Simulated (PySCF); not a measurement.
PySCF input for CH₅ClGeO₂, SMILES [OH][Ge]([CH3])([OH])[Cl], PBE/def2-TZVP. The structure is a stationary point at B3LYP-D3(BJ)/def2-SVP. This is a generated structure with no PubChem entry under its InChIKey; it may be hypothetical. One conformer was computed; it need not be the lowest.

```python
import numpy as np
from pyscf import gto, scf, dft, lo
from pyscf.data import radii
from pyscf.prop.polarizability import rks as pol

mol = gto.M(
    atom='''
    C     1.98984403   -0.17081493   -0.47652017
    Ge    0.08863075    0.07939725   -0.26206743
    O    -0.88671358   -0.90510559   -1.37498685
    O    -0.27118064    1.79009608   -0.53501270
    Cl   -0.57724348   -0.49780849    1.74086777
    H     2.24098762   -0.10609102   -1.54503278
    H     2.52320426    0.61662807    0.07378778
    H     2.28093159   -1.15596699   -0.08776551
    H    -1.52551279   -1.45767288   -0.90406332
    H    -1.21856568    1.97010066   -0.60640340
    ''',
    basis='def2-TZVP',
    charge=0,
    spin=0,
    max_memory=1600,
    verbose=4,
)
mf = dft.RKS(mol, xc='pbe').density_fit(auxbasis='def2-universal-jkfit')
mf.grids.level = 3
mf.conv_tol = 1e-10
mf.max_cycle = 100
mf.kernel()
mf.analyze()

# [left out here: the lines that compute and print the populations, bond orders and multipoles]
```

Output:

```
PySCF version 2.14.0

[INPUT] verbose = 4
[INPUT] num. atoms = 10
[INPUT] num. electrons = 76
[INPUT] charge = 0
[INPUT] spin (= nelec alpha-beta = 2S) = 0
[INPUT] symmetry False subgroup None
[INPUT] Mole.unit = angstrom
[INPUT] Symbol           X                Y                Z      unit          X                Y                Z       unit  Magmom
[INPUT]  1 C      1.989844030000  -0.170814930000  -0.476520170000 AA    3.760260247301  -0.322793435687  -0.900492614131 Bohr   0.0
[INPUT]  2 Ge     0.088630750000   0.079397250000  -0.262067430000 AA    0.167487843715   0.150039057544  -0.495235668869 Bohr   0.0
[INPUT]  3 O     -0.886713580000  -0.905105590000  -1.374986850000 AA   -1.675645817133  -1.710401678913  -2.598348571378 Bohr   0.0
[INPUT]  4 O     -0.271180640000   1.790096080000  -0.535012700000 AA   -0.512457139884   3.382791327858  -1.011027476164 Bohr   0.0
[INPUT]  5 Cl    -0.577243480000  -0.497808490000   1.740867770000 AA   -1.090832084391  -0.940721708583   3.289763304382 Bohr   0.0
[INPUT]  6 H      2.240987620000  -0.106091020000  -1.545032780000 AA    4.234852850341  -0.200482972076  -2.919688807675 Bohr   0.0
[INPUT]  7 H      2.523204260000   0.616628070000   0.073787780000 AA    4.768165007736   1.165258173019   0.139438695540 Bohr   0.0
[INPUT]  8 H      2.280931590000  -1.155966990000  -0.087765510000 AA    4.310336013969  -2.184461020138  -0.165852777083 Bohr   0.0
[INPUT]  9 H     -1.525512790000  -1.457672880000  -0.904063320000 AA   -2.882801372621  -2.754602522406  -1.708432074065 Bohr   0.0
[INPUT] 10 H     -1.218565680000   1.970100660000  -0.606403400000 AA   -2.302755399994   3.722950685225  -1.145936347005 Bohr   0.0

nuclear repulsion = 504.558106220883
number of shells = 82
number of NR pGTOs = 341
number of NR cGTOs = 208
basis = def2-TZVP
ecp = {}


[settings echo left out]
init E= -2727.87048219251
  HOMO = -0.340069177781367  LUMO = -0.0796401073134447  gap/eV = 7.08664
 [note: these are for the initial guess; at convergence E = -2728.264, HOMO = -0.2657 and LUMO = -0.0394 hartree]
[...]
MO #161 energy= 3.16404522906724   occ= 0
MO #162 energy= 3.23002003955378   occ= 0
MO #163 energy= 3.24105009982467   occ= 0
MO #164 energy= 3.31022675804203   occ= 0
MO #165 energy= 3.38572217836512   occ= 0
MO #166 energy= 3.49501746312263   occ= 0
MO #167 energy= 3.51460201870405   occ= 0
MO #168 energy= 3.5319248945497    occ= 0
MO #169 energy= 3.67309746777308   occ= 0
MO #170 energy= 3.72845277403584   occ= 0
MO #171 energy= 4.09973465652752   occ= 0
MO #172 energy= 4.10230846068486   occ= 0
MO #173 energy= 4.28559639709424   occ= 0
MO #174 energy= 4.56241949336684   occ= 0
MO #175 energy= 4.74319357402356   occ= 0
MO #176 energy= 4.84424360410615   occ= 0
MO #177 energy= 4.99959707953576   occ= 0
MO #178 energy= 5.01504007529886   occ= 0
MO #179 energy= 5.03239023969844   occ= 0
MO #180 energy= 5.05771657894863   occ= 0
MO #181 energy= 5.09633049632452   occ= 0
MO #182 energy= 5.12413152583367   occ= 0
MO #183 energy= 5.19359277008064   occ= 0
MO #184 energy= 5.21930080797892   occ= 0
MO #185 energy= 5.27783291714566   occ= 0
MO #186 energy= 5.28211906370207   occ= 0
MO #187 energy= 5.3595402316919    occ= 0
MO #188 energy= 5.37673248146753   occ= 0
MO #189 energy= 5.88334490199084   occ= 0
MO #190 energy= 6.04621744484722   occ= 0
MO #191 energy= 6.05261476483946   occ= 0
MO #192 energy= 6.21648655258275   occ= 0
MO #193 energy= 6.23503324251839   occ= 0
MO #194 energy= 6.38621237596281   occ= 0
MO #195 energy= 6.399410111077     occ= 0
MO #196 energy= 6.42633122507161   occ= 0
MO #197 energy= 6.45545723051297   occ= 0
MO #198 energy= 6.75561535748336   occ= 0
MO #199 energy= 6.82522177692679   occ= 0
MO #200 energy= 6.87298438472278   occ= 0
MO #201 energy= 6.88125714183504   occ= 0
MO #202 energy= 10.5458385356078   occ= 0
MO #203 energy= 10.5479819341981   occ= 0
MO #204 energy= 10.8210095143259   occ= 0
MO #205 energy= 21.8431670623979   occ= 0
MO #206 energy= 24.8699987662048   occ= 0
MO #207 energy= 43.1437995430475   occ= 0
MO #208 energy= 43.2684738522097   occ= 0
 ** Mulliken pop on meta-lowdin orthogonal AOs  **
 ** Mulliken pop  **
pop of  0 C 1s            1.99985
pop of  0 C 2s            1.08661
pop of  0 C 3s            0.00207
pop of  0 C 4s            0.00236
pop of  0 C 5s            0.00018
pop of  0 C 2px           1.16183
pop of  0 C 2py           1.15097
pop of  0 C 2pz           1.15040
pop of  0 C 3px           0.00191
pop of  0 C 3py           0.00210
pop of  0 C 3pz           0.00210
pop of  0 C 4px           0.00054
pop of  0 C 4py           0.00042
pop of  0 C 4pz           0.00039
pop of  0 C 3dxy          0.00029
pop of  0 C 3dyz          0.00102
pop of  0 C 3dz^2         0.00118
pop of  0 C 3dxz          0.00027
pop of  0 C 3dx2-y2       0.00130
pop of  0 C 4dxy          0.00038
pop of  0 C 4dyz          0.00006
pop of  0 C 4dz^2         0.00015
pop of  0 C 4dxz          0.00035
pop of  0 C 4dx2-y2       0.00013
pop of  0 C 4f-3          0.00016
pop of  0 C 4f-2          0.00004
pop of  0 C 4f-1          0.00005
pop of  0 C 4f+0          0.00085
pop of  0 C 4f+1          0.00025
pop of  0 C 4f+2          0.00016
pop of  0 C 4f+3          0.00059
pop of  1 Ge 1s           1.99998
pop of  1 Ge 2s           1.99964
pop of  1 Ge 3s           1.99889
pop of  1 Ge 4s           1.01656
pop of  1 Ge 5s           0.00663
pop of  1 Ge 6s           0.00106
pop of  1 Ge 2px          1.99995
pop of  1 Ge 2py          1.99995
pop of  1 Ge 2pz          1.99995
pop of  1 Ge 3px          1.99977
pop of  1 Ge 3py          1.99976
pop of  1 Ge 3pz          1.99976
pop of  1 Ge 4px          0.66871
pop of  1 Ge 4py          0.51922
pop of  1 Ge 4pz          0.54508
pop of  1 Ge 5px          0.00780
pop of  1 Ge 5py          0.01091
pop of  1 Ge 5pz          0.01473
pop of  1 Ge 6px          0.00013
pop of  1 Ge 6py          0.00015
pop of  1 Ge 6pz          0.00029
pop of  1 Ge 3dxy         1.99903
pop of  1 Ge 3dyz         1.99918
pop of  1 Ge 3dz^2        1.99899
pop of  1 Ge 3dxz         1.99896
pop of  1 Ge 3dx2-y2      1.99896
pop of  1 Ge 4dxy         0.00443
pop of  1 Ge 4dyz         0.00747
pop of  1 Ge 4dz^2        0.00495
pop of  1 Ge 4dxz         0.00428
pop of  1 Ge 4dx2-y2      0.00783
pop of  1 Ge 5dxy         0.00167
pop of  1 Ge 5dyz         0.00297
pop of  1 Ge 5dz^2        0.00148
pop of  1 Ge 5dxz         0.00186
pop of  1 Ge 5dx2-y2      0.00232
pop of  1 Ge 6dxy         0.00078
pop of  1 Ge 6dyz         0.00029
pop of  1 Ge 6dz^2        0.00075
pop of  1 Ge 6dxz         0.00078
pop of  1 Ge 6dx2-y2      0.00037
pop of  1 Ge 4f-3         0.00110
pop of  1 Ge 4f-2         0.00031
pop of  1 Ge 4f-1         0.00109
pop of  1 Ge 4f+0         0.00121
pop of  1 Ge 4f+1         0.00088
pop of  1 Ge 4f+2         0.00115
pop of  1 Ge 4f+3         0.00110
pop of  2 O 1s            1.99993
pop of  2 O 2s            1.67808
pop of  2 O 3s            0.00347
pop of  2 O 4s            0.00090
pop of  2 O 5s            0.00008
pop of  2 O 2px           1.62557
pop of  2 O 2py           1.66758
pop of  2 O 2pz           1.70652
pop of  2 O 3px           0.00501
pop of  2 O 3py           0.00508
pop of  2 O 3pz           0.00324
pop of  2 O 4px           0.00022
pop of  2 O 4py           0.00027
pop of  2 O 4pz           0.00055
pop of  2 O 3dxy          0.00165
pop of  2 O 3dyz          0.00296
pop of  2 O 3dz^2         0.00242
pop of  2 O 3dxz          0.00321
pop of  2 O 3dx2-y2       0.00013
pop of  2 O 4dxy          0.00019
pop of  2 O 4dyz          0.00024
pop of  2 O 4dz^2         0.00026
pop of  2 O 4dxz          0.00024
pop of  2 O 4dx2-y2       0.00003
pop of  2 O 4f-3          0.00022
pop of  2 O 4f-2          0.00041
pop of  2 O 4f-1          0.00001
pop of  2 O 4f+0          0.00007
pop of  2 O 4f+1          0.00001
pop of  2 O 4f+2          0.00001
pop of  2 O 4f+3          0.00017
pop of  3 O 1s            1.99993
pop of  3 O 2s            1.67668
pop of  3 O 3s            0.00355
pop of  3 O 4s            0.00090
pop of  3 O 5s            0.00008
pop of  3 O 2px           1.49890
pop of  3 O 2py           1.62245
pop of  3 O 2pz           1.87048
pop of  3 O 3px           0.00347
pop of  3 O 3py           0.00409
pop of  3 O 3pz           0.00506
pop of  3 O 4px           0.00030
pop of  3 O 4py           0.00065
pop of  3 O 4pz           0.00016
pop of  3 O 3dxy          0.00148
pop of  3 O 3dyz          0.00140
pop of  3 O 3dz^2         0.00245
pop of  3 O 3dxz          0.00087
pop of  3 O 3dx2-y2       0.00406
pop of  3 O 4dxy          0.00016
pop of  3 O 4dyz          0.00018
pop of  3 O 4dz^2         0.00030
pop of  3 O 4dxz          0.00005
pop of  3 O 4dx2-y2       0.00027
pop of  3 O 4f-3          0.00016
pop of  3 O 4f-2          0.00004
pop of  3 O 4f-1          0.00010
pop of  3 O 4f+0          0.00013
pop of  3 O 4f+1          0.00024
pop of  3 O 4f+2          0.00003
pop of  3 O 4f+3          0.00022
pop of  4 Cl 1s           1.99999
pop of  4 Cl 2s           1.99963
pop of  4 Cl 3s           1.89038
pop of  4 Cl 4s           0.00154
pop of  4 Cl 5s           0.00022
pop of  4 Cl 2px          1.99989
pop of  4 Cl 2py          1.99989
pop of  4 Cl 2pz          1.99987
pop of  4 Cl 3px          1.90309
pop of  4 Cl 3py          1.90621
pop of  4 Cl 3pz          1.61251
pop of  4 Cl 4px          0.00133
pop of  4 Cl 4py          0.00083
pop of  4 Cl 4pz          0.00137
pop of  4 Cl 5px          0.00015
pop of  4 Cl 5py          0.00016
pop of  4 Cl 5pz          0.00035
pop of  4 Cl 6px          0.00012
pop of  4 Cl 6py          0.00010
pop of  4 Cl 6pz          0.00005
pop of  4 Cl 3dxy         0.00047
pop of  4 Cl 3dyz         0.00354
pop of  4 Cl 3dz^2        0.00600
pop of  4 Cl 3dxz         0.00376
pop of  4 Cl 3dx2-y2      0.00051
pop of  4 Cl 4dxy         0.00005
pop of  4 Cl 4dyz         0.00025
pop of  4 Cl 4dz^2        0.00033
pop of  4 Cl 4dxz         0.00028
pop of  4 Cl 4dx2-y2      0.00008
pop of  4 Cl 4f-3         0.00001
pop of  4 Cl 4f-2         0.00010
pop of  4 Cl 4f-1         0.00026
pop of  4 Cl 4f+0         0.00031
pop of  4 Cl 4f+1         0.00028
pop of  4 Cl 4f+2         0.00008
pop of  4 Cl 4f+3         0.00001
pop of  5 H 1s            0.84154
pop of  5 H 2s            0.00417
pop of  5 H 3s            0.00261
pop of  5 H 2px           0.00016
pop of  5 H 2py           0.00003
pop of  5 H 2pz           0.00053
pop of  6 H 1s            0.84055
pop of  6 H 2s            0.00425
pop of  6 H 3s            0.00264
pop of  6 H 2px           0.00026
pop of  6 H 2py           0.00030
pop of  6 H 2pz           0.00015
pop of  7 H 1s            0.84356
pop of  7 H 2s            0.00419
pop of  7 H 3s            0.00261
pop of  7 H 2px           0.00016
pop of  7 H 2py           0.00045
pop of  7 H 2pz           0.00009
pop of  8 H 1s            0.63558
pop of  8 H 2s            0.00769
pop of  8 H 3s            0.00600
pop of  8 H 2px           0.00123
pop of  8 H 2py           0.00138
pop of  8 H 2pz           0.00140
pop of  9 H 1s            0.63760
pop of  9 H 2s            0.00747
pop of  9 H 3s            0.00596
pop of  9 H 2px           0.00079
pop of  9 H 2py           0.00126
pop of  9 H 2pz           0.00178
 [note: PySCF takes these on meta-Lowdin orbitals]
 ** Mulliken atomic charges  **
charge of    0C =     -0.56898
charge of    1Ge =      1.16693
charge of    2O =     -0.70872
charge of    3O =     -0.69882
charge of    4Cl =     -0.33399
charge of    5H =      0.15096
charge of    6H =      0.15185
charge of    7H =      0.14894
charge of    8H =      0.34670
charge of    9H =      0.34513
Dipole moment(X, Y, Z, Debye):  0.19792, -0.52516, -0.51223
Mulliken charges [-0.4301  0.6753 -0.5057 -0.4982 -0.3237  0.1544  0.157   0.151   0.3123
  0.3079] spin [0. 0. 0. 0. 0. 0. 0. 0. 0. 0.]
lowdin charges [-0.4678  0.0599 -0.2139 -0.1991  0.0714  0.1398  0.14    0.1372  0.1649
  0.1676] spin [0. 0. 0. 0. 0. 0. 0. 0. 0. 0.]
meta_lowdin charges [-0.569   1.1669 -0.7087 -0.6988 -0.334   0.151   0.1518  0.1489  0.3467
  0.3451] spin [0. 0. 0. 0. 0. 0. 0. 0. 0. 0.]
IAO charges [-0.7053  1.2505 -0.7425 -0.7319 -0.339   0.18    0.181   0.178   0.3655
  0.3637] spin [0. 0. 0. 0. 0. 0. 0. 0. 0. 0.]
bond order C1-Ge2: Mayer 0.950, Wiberg (Lowdin) 1.175
bond order Ge2-O3: Mayer 1.082, Wiberg (Lowdin) 1.484
bond order Ge2-O4: Mayer 1.135, Wiberg (Lowdin) 1.512
bond order Ge2-Cl5: Mayer 0.975, Wiberg (Lowdin) 1.571
bond order C1-H6: Mayer 0.939, Wiberg (Lowdin) 0.901
bond order C1-H7: Mayer 0.944, Wiberg (Lowdin) 0.903
bond order C1-H8: Mayer 0.946, Wiberg (Lowdin) 0.906
bond order O3-H9: Mayer 0.881, Wiberg (Lowdin) 1.040
bond order O4-H10: Mayer 0.886, Wiberg (Lowdin) 1.040
dipole / D [ 0.1979 -0.5252 -0.5122] traceless quadrupole (Buckingham) / D A [[ 9.4052 -2.1478  0.2039]
 [-2.1478 -0.8367 -0.1353]
 [ 0.2039 -0.1353 -8.5685]]
ESP charges [-0.6119  0.7368 -0.5877 -0.5907 -0.2641  0.2205  0.1988  0.1673  0.3564
  0.3746]
Isotropic polarizability 60.9216580537
Polarizability anisotropy 7.91927483028
 [note: in bohr^3; this printed anisotropy uses only the diagonal elements in the input frame. It omits xy = 0.818, xz = -4.505 and yz = -3.219, so the true, rotation-invariant anisotropy is larger]
```

The calculation finished and met its thresholds.
